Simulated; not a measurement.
(1) Predict a relaxed structure of [Cu(CO)2]+ (CuC₂O₂⁺), charge 1, singlet, at B3LYP-D4/def2-SVP.

Results:

(1) 
Cartesian coordinates in Å:
```
Cu 0.0005 0.0006 0.0020
C 1.8862 -0.1273 -0.4025
O 2.9787 -0.2018 -0.6375
C -1.8860 0.1275 0.4032
O -2.9793 0.2009 0.6349
```
Point group D∞h (tolerance 0.1 Å). The metal has 2 neighbours: C 1.93 Å, C 1.93 Å. This is one stationary point.

Time and hardware: the B3LYP-D4/def2-SVP relaxation behind this (5 atoms in its input) took 5.5 s of wall time on 4 threads of Arm Neoverse V1. The host was shared with other jobs. The program was a development build.
